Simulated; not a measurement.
All-electron atom: Db90+ in [Ne] 3s2 3p3. Method: scalar-relativistic Kohn-Sham, r2SCAN, spin-polarised, spherical densities, finite nucleus; open shells are filled with parallel spins first (spin-orbit coupling, left out, can overturn this in heavy ions); meta-GGA in the generalised Kohn-Sham scheme; Fermi nuclear charge, rms radius 5.96 fm (estimated from 0.836 A^(1/3) + 0.57 fm); computed with a radial shooting solver on a logarithmic mesh with Libxc functionals.

Unscreened Slater integrals over Kohn-Sham orbitals (eV). They are taken over the spin-up orbitals. Empty in this configuration: 3d.

\begin{tabular}{lr}
integral & value \\ \hline
F0(3p,3p) & 207.02 \\
F2(3p,3p) & 102.37 \\
F0(3p,3s) & 210.64 \\
G1(3p,3s) & 136.53 \\
F0(3p,2p) & 274.69 \\
F2(3p,2p) & 71.623 \\
G0(3p,2p) & 29.491 \\
G2(3p,2p) & 32.588 \\
F0(3p,2s) & 271.81 \\
G1(3p,2s) & 24.327 \\
F0(3p,3d) & 215.37 \\
F2(3p,3d) & 103.11 \\
G1(3p,3d) & 108.98 \\
G3(3p,3d) & 73.487 \\
F0(3s,3s) & 215.04 \\
F0(3s,2p) & 279.28 \\
G1(3s,2p) & 30.817 \\
F0(3s,2s) & 278.46 \\
G0(3s,2s) & 25.200 \\
F0(3s,3d) & 220.42 \\
G2(3s,3d) & 93.482 \\
F0(2p,2p) & 556.27 \\
F2(2p,2p) & 259.74 \\
F0(2p,2s) & 542.86 \\
G1(2p,2s) & 320.61 \\
F0(2p,3d) & 290.85 \\
F2(2p,3d) & 89.340 \\
G1(2p,3d) & 85.453 \\
G3(2p,3d) & 49.151 \\
F0(2s,2s) & 538.45 \\
F0(2s,3d) & 290.60 \\
G2(2s,3d) & 66.256 \\
F0(3d,3d) & 230.86 \\
F2(3d,3d) & 119.93 \\
F4(3d,3d) & 77.742 \\
\end{tabular}

Derived for the open shells (J is the average intra-shell exchange parameter used in DFT+U). 3p: J = F2/5 = 20.47 eV.

Run time: the calculation behind this took 0.15 s (wall time) on one thread of Arm Neoverse N1. The host was shared with other jobs, which can slow a run.
